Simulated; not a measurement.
Values are calculated unless marked as measured or tabulated.
Species: the polonium ion Po14+. Configuration: [Xe] 4f14 5d2.

Level of theory: scalar-relativistic Kohn-Sham, r2SCAN, spin-polarised, spherical densities, finite nucleus; open shells are filled with parallel spins first (spin-orbit coupling, left out, can overturn this in heavy ions); meta-GGA in the generalised Kohn-Sham scheme; Fermi nuclear charge, rms radius 5.5628 fm (a radial shooting solver on a logarithmic mesh with Libxc functionals).

Energy parts (eV):
| part | energy |
|---|---|
| total | -602101.46 |
| kinetic | 685147.34 |
| electron-nucleus | -1487602.69 |
| Hartree | 211057.45 |
| exchange-correlation | -10703.56 |

Orbitals (lengths in bohr, moments of r in powers of bohr; <r^-3> diverges for s and p1/2; r(90%) holds 90 % of the orbital's charge):
| orbital | occ. | eigenvalue (eV) | <r^-3> | <1/r> | r(90%) | <r^2> |
|---|---|---|---|---|---|---|
| 1s down | 1 | -93597.19 | - | 105.2 | 0.0285 | 0.0003357 |
| 1s up | 1 | -93597.18 | - | 105.2 | 0.0285 | 0.0003357 |
| 2s up | 1 | -17149.07 | - | 24.75 | 0.102 | 0.005073 |
| 2s down | 1 | -17148.52 | - | 24.75 | 0.102 | 0.005073 |
| 2p up | 3 | -14670.19 | 32580 | 21.54 | 0.0974 | 0.004359 |
| 2p down | 3 | -14669.74 | 32590 | 21.54 | 0.0974 | 0.004359 |
| 3s up | 1 | -4377.900 | - | 9.181 | 0.247 | 0.03251 |
| 3s down | 1 | -4377.804 | - | 9.181 | 0.247 | 0.03251 |
| 3p up | 3 | -3669.149 | 7654 | 8.253 | 0.256 | 0.03390 |
| 3p down | 3 | -3669.009 | 7654 | 8.253 | 0.256 | 0.03390 |
| 3d up | 5 | -2966.409 | 911.9 | 7.720 | 0.240 | 0.02813 |
| 3d down | 5 | -2966.060 | 911.8 | 7.720 | 0.240 | 0.02813 |
| 4s up | 1 | -1228.602 | - | 3.963 | 0.528 | 0.1539 |
| 4s down | 1 | -1228.172 | - | 3.962 | 0.529 | 0.1539 |
| 4p up | 3 | -994.9996 | 1913 | 3.557 | 0.570 | 0.1763 |
| 4p down | 3 | -994.6274 | 1911 | 3.556 | 0.570 | 0.1763 |
| 4d up | 5 | -729.9119 | 204.0 | 3.206 | 0.612 | 0.1958 |
| 4d down | 5 | -729.4368 | 203.9 | 3.206 | 0.611 | 0.1957 |
| 4f up | 7 | -439.2193 | 42.89 | 2.840 | 0.664 | 0.2117 |
| 4f down | 7 | -438.6036 | 42.97 | 2.843 | 0.662 | 0.2108 |
| 5s up | 1 | -426.9843 | - | 1.757 | 1.10 | 0.6796 |
| 5s down | 1 | -424.3329 | - | 1.766 | 1.10 | 0.6755 |
| 5p up | 3 | -355.0394 | 438.4 | 1.561 | 1.21 | 0.8260 |
| 5p down | 3 | -351.8038 | 444.4 | 1.569 | 1.21 | 0.8206 |
| 5d up | 2 | -268.6821 | 41.87 | 1.343 | 1.40 | 1.074 |
| 5d down | 0 | -264.7408 | 42.59 | 1.352 | 1.39 | 1.066 |
| 6s up | 0 | -206.6713 | - | 0.9465 | 2.00 | 2.301 |
| 6s down | 0 | -202.2863 | - | 0.9442 | 2.01 | 2.323 |
| 6p up | 0 | -178.8961 | 154.1 | 0.8452 | 2.21 | 2.821 |
| 6p down | 0 | -174.6749 | 151.0 | 0.8357 | 2.24 | 2.885 |

The highest occupied level is 5d up at -268.68 eV. Spin moment in Bohr magnetons: 2. The density falls to 0.001 e/bohr^3 at r = 2.05 bohr. For comparison, the ionisation energy in NIST's Atomic Spectra Database is 281 eV (theoretical). In exact Kohn-Sham theory the highest level is minus the ionisation energy; the functional's error, spin-orbit coupling or QED terms that a run lacks, the filling of open shells and the uncertainty of a tabulated value can all part the two.

The calculation behind this took 0.25 s of wall time on one thread (processor not recorded).
